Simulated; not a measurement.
Species: Cf+. Configuration: [Rn] 5f10 7s1 (the NIST ground configuration).

All-electron calculation, scalar-relativistic Kohn-Sham, r2SCAN, spin-polarised, spherical densities, finite nucleus; open shells are filled with parallel spins first (spin-orbit coupling, left out, can overturn this in heavy ions); meta-GGA in the generalised Kohn-Sham scheme; Fermi nuclear charge, rms radius 5.84 fm (estimated from 0.836 A^(1/3) + 0.57 fm). Program: a radial shooting solver on a logarithmic mesh with Libxc functionals.

Energy parts (Ry):
part                        energy
total                  -65833.4596
kinetic                 79585.7740
electron-nucleus      -168603.8595
Hartree                 24244.7368
exchange-correlation    -1060.1109

Orbitals (lengths in bohr, moments of r in powers of bohr; r(max) is where P^2 peaks):
1s up: occ. 1; eigenvalue (Ry) -9969.260; r(max) 0.007210
1s down: occ. 1; eigenvalue (Ry) -9969.259; r(max) 0.007210
2s up: occ. 1; eigenvalue (Ry) -1913.871; r(max) 0.04368
2s down: occ. 1; eigenvalue (Ry) -1913.871; r(max) 0.04368
2p up: occ. 3; eigenvalue (Ry) -1552.459; r(max) 0.03806
2p down: occ. 3; eigenvalue (Ry) -1552.458; r(max) 0.03806
3s up: occ. 1; eigenvalue (Ry) -494.4019; r(max) 0.1241
3s down: occ. 1; eigenvalue (Ry) -494.3474; r(max) 0.1241
3p up: occ. 3; eigenvalue (Ry) -395.2426; r(max) 0.1285
3p down: occ. 3; eigenvalue (Ry) -395.1848; r(max) 0.1285
3d up: occ. 5; eigenvalue (Ry) -317.1424; r(max) 0.1055
3d down: occ. 5; eigenvalue (Ry) -317.0982; r(max) 0.1055
4s up: occ. 1; eigenvalue (Ry) -131.4633; r(max) 0.2757
4s down: occ. 1; eigenvalue (Ry) -131.4380; r(max) 0.2757
4p up: occ. 3; eigenvalue (Ry) -99.05735; r(max) 0.2975
4p down: occ. 3; eigenvalue (Ry) -99.04183; r(max) 0.2975
4d up: occ. 5; eigenvalue (Ry) -69.16502; r(max) 0.3001
4d down: occ. 5; eigenvalue (Ry) -69.14504; r(max) 0.3002
4f up: occ. 7; eigenvalue (Ry) -38.60931; r(max) 0.2581
4f down: occ. 7; eigenvalue (Ry) -38.56480; r(max) 0.2582
5s up: occ. 1; eigenvalue (Ry) -30.41225; r(max) 0.5653
5s down: occ. 1; eigenvalue (Ry) -30.26423; r(max) 0.5644
5p up: occ. 3; eigenvalue (Ry) -20.18235; r(max) 0.6307
5p down: occ. 3; eigenvalue (Ry) -19.97668; r(max) 0.6294
5d up: occ. 5; eigenvalue (Ry) -10.06268; r(max) 0.7043
5d down: occ. 5; eigenvalue (Ry) -9.81609; r(max) 0.7025
6s up: occ. 1; eigenvalue (Ry) -4.78463; r(max) 1.189
6s down: occ. 1; eigenvalue (Ry) -4.59475; r(max) 1.195
6p up: occ. 3; eigenvalue (Ry) -2.37418; r(max) 1.440
6p down: occ. 3; eigenvalue (Ry) -2.24908; r(max) 1.453
5f up: occ. 7; eigenvalue (Ry) -0.87472; r(max) 0.8690
7s up: occ. 1; eigenvalue (Ry) -0.72390; r(max) 3.150
5f down: occ. 3; eigenvalue (Ry) -0.64670; r(max) 0.8703
7s down: occ. 0; eigenvalue (Ry) -0.58327; r(max) 3.209

The highest occupied level is 5f down at -8.799 eV. Summed over all electrons, <r^2> = 68.95 bohr^2, which gives a Langevin (diamagnetic) susceptibility term of -54.6 x 10^-6 cm^3/mol. The density falls to 0.001 e/bohr^3 at r = 4.43 bohr. The electron density at the nucleus is 1.149e+07 e/bohr^3 (large components only).

Timing: the run behind this needed 0.28 s of wall time on one thread (processor not recorded).
